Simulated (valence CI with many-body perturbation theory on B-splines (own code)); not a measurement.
# Md18+: calculated level list

Calculated by relativistic CI+MBPT: five valence electrons over a frozen Dirac-Fock core [Xe] 4f14 5d10, radial functions for each j: 7 s, 7 p, 7 d, 7 f, 4 g, 2 h, with the one-electron correlation potential Σ1, the two-electron term Σ2, the three-electron term Σ3, Breit, model QED; selected CI, second order for the rest, scaled by the run's own slope (own B-spline code, finite nucleus).

No measured levels were compared; by estimate terms of the open shell hold to a few per cent of their energy, and close levels can change places; configurations with another count of f electrons can be misplaced by thousands of cm⁻¹. Among the levels kept, up to 1400 cm⁻¹ of a level comes from second order outside the variational space, and about a tenth of that is noise between levels of different J, which matters for small intervals.

Levels 136 to 180 of 227, with energies above the lowest level, (5f5/2^3 6s^2) J=9/2. "Leading %" is the weight of the configuration and term that name the level; weights of strongly mixed levels are sums over their largest components and can fall short. In the jj column 3d3/2^4 stands for four electrons in 3d with j = 3/2.

| No. | Configuration | Term | J | E (eV) | Leading % | Leading jj | Second component |
| --- | --- | --- | --- | --- | --- | --- | --- |
| 136 | 5f⁴6s | ⁴L | 15/2 | 33.635 | 32 | 5f5/2^2 5f7/2^2 6s (58 %) | 19 % 5f⁴6s ²L |
| 137 | 5f⁴6s | ⁴I | 13/2 | 33.650 | 47 | 5f5/2^2 5f7/2^2 6s (82 %) | 30 % 5f⁴6s ⁴H |
| 138 | 5f⁴6s | ⁴I | 9/2 | 33.711 | 19 | 5f5/2^2 5f7/2^2 6s (74 %) | 14 % 5f⁴6s ²G |
| 139 | 5f⁴6s | ⁶D | 7/2 | 33.711 | 21 | 5f5/2^2 5f7/2^2 6s (45 %) | 12 % 5f⁴6s ⁴G |
| 140 | 5f⁴6s | ⁴P | 3/2 | 33.795 | 13 | 5f5/2^2 5f7/2^2 6s (40 %) | 8 % 5f³6s6p ⁶F |
| 141 | 5f⁴6s | ⁴K | 11/2 | 33.831 | 21 | 5f5/2^3 5f7/2 6s (41 %) | 15 % 5f⁴6s ²I |
| 142 | 5f⁴6s | ⁴G | 5/2 | 33.976 | 14 | 5f5/2^3 6s 6p1/2 (29 %) | 6 % 5f³6s6p ⁴D |
| 143 | 5f⁴6s | ⁴D | 7/2 | 33.987 | 20 | 5f5/2^2 5f7/2^2 6s (42 %) | 17 % 5f⁴6s ⁴F |
| 144 | 5f⁴6s | ²P | 1/2 | 34.014 | 28 | 5f5/2^2 5f7/2^2 6s (46 %) | 22 % 5f⁴6s ⁴D |
| 145 | 5f⁴6s | ⁴G | 9/2 | 34.026 | 21 | 5f5/2^2 5f7/2^2 6s (56 %) | 19 % 5f⁴6s ⁴H |
| 146 | 5f⁴6s | ⁴P | 3/2 | 34.049 | 23 | 5f5/2^2 5f7/2^2 6s (51 %) | 12 % 5f⁴6s ⁴F |
| 147 | 5f⁴6s | ⁴M | 17/2 | 34.072 | 48 | 5f5/2^2 5f7/2^2 6s (60 %) | 15 % 5f⁴6s ⁶I |
| 148 | 5f⁴6s | ⁴F | 3/2 | 34.113 | 34 | 5f5/2^2 5f7/2^2 6s (75 %) | 32 % 5f⁴6s ⁴S |
| 149 | 5f³6s6p | ⁶G | 7/2 | 34.131 | 17 | 5f5/2^2 5f7/2^2 6s (26 %) | 11 % 5f⁴6s ⁴D |
| 150 | 5f⁴6s | ⁴F | 5/2 | 34.168 | 38 | 5f5/2^2 5f7/2^2 6s (55 %) | 10 % 5f⁴6s ²F |
| 151 | 5f⁴6s | ⁴F | 7/2 | 34.292 | 33 | 5f5/2^2 5f7/2^2 6s (67 %) | 16 % 5f⁴6s ²G |
| 152 | 5f³6s6p | ⁶K | 15/2 | 34.312 | 17 | 5f5/2^2 5f7/2 6s 6p1/2 (38 %) | 16 % 5f³6s6p ⁶I |
| 153 | 5f⁴6s | ⁴H | 13/2 | 34.334 | 21 | 5f5/2^2 5f7/2^2 6s (39 %) | 14 % 5f⁴6s ⁶G |
| 154 | 5f⁴6s | ²G | 9/2 | 34.402 | 20 | 5f5/2^2 5f7/2^2 6s (79 %) | 18 % 5f⁴6s ⁴H |
| 155 | 5f⁴6s | ²I | 11/2 | 34.403 | 17 | 5f5/2^2 5f7/2^2 6s (38 %) | 12 % 5f⁴6s ⁴I |
| 156 | 5f⁴6s | ⁴D | 1/2 | 34.421 | 38 | 5f5/2^3 5f7/2 6s (44 %) | 23 % 5f⁴6s ²P |
| 157 | 5f⁴6s | ⁴I | 15/2 | 34.550 | 46 | 5f5/2^2 5f7/2^2 6s (69 %) | 22 % 5f⁴6s ²K |
| 158 | 5f⁴6s | ⁴F | 5/2 | 34.589 | 23 | 5f5/2^2 5f7/2^2 6s (54 %) | 12 % 5f⁴6s ⁴G |
| 159 | 5f⁴6s | ⁴H | 13/2 | 34.688 | 39 | 5f5/2^2 5f7/2^2 6s (36 %) | 12 % 5f⁴6s ⁴I |
| 160 | 5f³6s6p | ⁶H | 11/2 | 34.779 | 8 | 5f5/2^2 5f7/2 6s 6p1/2 (45 %) | 8 % 5f⁴6s ⁴I |
| 161 | 5f⁴6s | ⁴M | 21/2 | 34.780 | 79 | 5f5/2^2 5f7/2^2 6s (74 %) | 21 % 5f⁴6s ²N |
| 162 | 5f³6s6p | ⁴F | 3/2 | 34.846 | 21 | 5f5/2^2 5f7/2 6s 6p1/2 (44 %) | 21 % 5f³6s6p ⁶G |
| 163 | 5f⁴6s | ⁴F | 5/2 | 34.887 | 25 | 5f5/2^2 5f7/2^2 6s (56 %) | 23 % 5f⁴6s ⁴G |
| 164 | 5f⁴6s | ⁴G | 9/2 | 35.000 | 40 | 5f5/2^2 5f7/2^2 6s (41 %) | 10 % 5f⁴6s ²H |
| 165 | 5f⁴6s | ⁴H | 11/2 | 35.076 | 30 | 5f5/2^2 5f7/2^2 6s (46 %) | 15 % 5f⁴6s ⁴G |
| 166 | 5f⁴6s | ⁴G | 9/2 | 35.081 | 29 | 5f5/2^2 5f7/2^2 6s (63 %) | 23 % 5f⁴6s ⁴H |
| 167 | 5f⁴6s | ⁴I | 13/2 | 35.101 | 18 | 5f5/2^2 5f7/2^2 6s (50 %) | 16 % 5f⁴6s ²K |
| 168 | 5f⁴6s | ²L | 15/2 | 35.113 | 55 | 5f5/2^2 5f7/2^2 6s (54 %) | 23 % 5f⁴6s ⁴K |
| 169 | 5f⁴6s | ⁴G | 7/2 | 35.125 | 16 | 5f5/2^2 5f7/2^2 6s (54 %) | 14 % 5f⁴6s ⁴H |
| 170 | 5f⁴6s | ⁴I | 11/2 | 35.236 | 19 | 5f5/2^2 5f7/2^2 6s (39 %) | 12 % 5f⁴6s ⁴K |
| 171 | 5f⁴6s | ⁴G | 5/2 | 35.241 | 18 | 5f5/2^2 5f7/2 6s 6p1/2 (37 %) | 9 % 5f³6s6p ⁴F |
| 172 | 5f⁴6s | ⁴G | 9/2 | 35.271 | 14 | 5f5/2^2 5f7/2 6s 6p1/2 (33 %) | 11 % 5f⁴6s ⁴H |
| 173 | 5f⁴6s | ⁴F | 3/2 | 35.285 | 32 | 5f5/2^3 5f7/2 6s (42 %) | 16 % 5f⁴6s ⁴D |
| 174 | 5f³6s6p | ⁴D | 1/2 | 35.332 | 40 | 5f5/2^2 5f7/2 6s 6p1/2 (77 %) | 37 % 5f³6s6p ⁶F |
| 175 | 5f³6s6p | ⁶F | 3/2 | 35.360 | 15 | 5f5/2^2 5f7/2 6s 6p1/2 (38 %) | 7 % 5f³6s6p ⁶P |
| 176 | 5f⁴6s | ⁴H | 7/2 | 35.372 | 26 | 5f5/2^2 5f7/2^2 6s (30 %) | 11 % 5f⁴6s ⁴F |
| 177 | 5f⁴6s | ²M | 17/2 | 35.389 | 48 | 5f5/2^2 5f7/2^2 6s (60 %) | 19 % 5f⁴6s ⁴K |
| 178 | 5f⁴6s | ⁴F | 7/2 | 35.467 | 31 | 5f5/2^2 5f7/2^2 6s (43 %) | 9 % 5f⁴6s ⁴G |
| 179 | 5f³6s6p | ²H | 9/2 | 35.541 | 17 | 5f5/2^2 5f7/2 6s 6p1/2 (69 %) | 13 % 5f³6s6p ⁴I |
| 180 | 5f³6s6p | ⁶H | 13/2 | 35.574 | 15 | 5f5/2 5f7/2^2 6s 6p1/2 (33 %) | 14 % 5f⁴6s ⁴K |

Where two levels of one J and parity lie close, their mixing, g and order are uncertain.

Timing: the calculation behind this took 27 min (wall time) on one thread of Intel Xeon at 2.3 GHz. The host was shared with other jobs, which can slow a run.
